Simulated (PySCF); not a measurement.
A mixed set of molecules. Method: TDDFT CAM-B3LYP/def2-SVPD, vertical, gas phase, core orbitals frozen in the response (PySCF). Geometries: PBE0-D3(BJ)/def2-SVP; one conformer of each isolated species. Triplets are in the Tamm–Dancoff approximation. Relativistic effects are left out although some hold elements past zinc.

Problem. Rank by computed lowest singlet excitation energy, highest first.
A. `N#[C][Cu]<-[n]1ccccc1`
B. `[GaH2-]([O+]1CCCC1)[NH][SiH3]`
C. `C=C(C)CB(F)F`
D. `[SiH3][Se][SiH2]c1ccco1`
E. `N#CC[SiH2][SiH3]`
F. `P(C#CC)(C=C)C(F)(F)F`
G. `FC(F)(F)C=C1C=C1`
H. `N1[SiH2]N[SiH]1C(=O)O`

Solution. E (7.18 eV), C (6.40 eV), B (6.04 eV), D (5.51 eV), F (5.18 eV), G (4.84 eV), H (4.68 eV), A (4.16 eV).

```tsv
SMILES	S1 (eV)	T1 (eV)	f (S1)	gap (eV)	HOMO (eV)	S1 mainly
N#CC[SiH2][SiH3]	7.18	6.20	0.034	10.38	-9.87	H→L (77%)
C=C(C)CB(F)F	6.40	4.17	0.169	9.37	-8.60	H→L (85%)
[SiH3][NH][GaH2-][O+]1CCCC1	6.04	5.70	0.015	9.15	-8.21	H→L (42%)
[SiH3][Se][SiH2]c1ccco1	5.51	3.84	0.003	8.66	-8.14	H-1→L+2 (50%)
C=CP(C#CC)C(F)(F)F	5.18	4.03	0.034	8.64	-8.31	H→L (46%)
FC(F)(F)C=C1C=C1	4.84	–	0.016	8.11	-8.18	H→L (99%)
O=C(O)[SiH]1N[SiH2]N1	4.68	4.06	0.001	8.60	-8.75	H→L (69%)
N#[C][Cu]<-[n]1ccccc1	4.16	4.04	0.003	7.05	-8.48	H→L (93%)
```

H and L stand for HOMO and LUMO; a dash means that no computed state gives the value.

- `N#CC[SiH2][SiH3]`: Löwdin shares by element: HOMO silicon 60%, carbon 10% or more, hydrogen 5% or more (atoms not listed hold the other 25%); LUMO silicon 38%, carbon 24% (atoms not listed hold the other 38%).
- `C=C(C)CB(F)F`: Löwdin shares by element: HOMO carbon 82% (atoms not listed hold the other 18%); LUMO carbon 46% or more, boron 18% (atoms not listed hold the other 36%).
- `[SiH3][NH][GaH2-][O+]1CCCC1`: Löwdin shares by element: HOMO nitrogen 58%, silicon 14%, hydrogen 12% or more (atoms not listed hold the other 17%); LUMO gallium 33%, silicon 8%, carbon 5% or more, hydrogen 5% or more (atoms not listed hold the other 49%).
- `[SiH3][Se][SiH2]c1ccco1`: Löwdin shares by element: HOMO carbon 53% or more, selenium 19% (atoms not listed hold the other 28%); LUMO selenium 36%, silicon 31%, hydrogen 6% or more (atoms not listed hold the other 27%).
- `C=CP(C#CC)C(F)(F)F`: Löwdin shares by element: HOMO carbon 38% or more, phosphorus 36% (atoms not listed hold the other 26%); LUMO carbon 54% or more, phosphorus 18% (atoms not listed hold the other 28%).
- `FC(F)(F)C=C1C=C1`: Löwdin shares by element: HOMO carbon 85% or more (atoms not listed hold the other 15%); LUMO carbon 85% or more, hydrogen 7% or more.
- `O=C(O)[SiH]1N[SiH2]N1`: Löwdin shares by element: HOMO nitrogen 27%, oxygen 23% or more, carbon 11% (atoms not listed hold the other 39%); LUMO silicon 27%, carbon 22%, oxygen 16% or more (atoms not listed hold the other 35%).
- `N#[C][Cu]<-[n]1ccccc1`: for S1 the Löwdin share of copper is 72% in HOMO and at most 13% in LUMO (metal-to-ligand charge transfer by this measure).


Timing: 8 timed runs behind this (TDDFT CAM-B3LYP/def2-SVPD; inputs of 11 to 22 atoms) took 26 s to 12 min of wall time each (median 4.1 min), on one thread of various Arm Neoverse and Intel Xeon processors (where recorded). Some hosts were shared with other jobs.
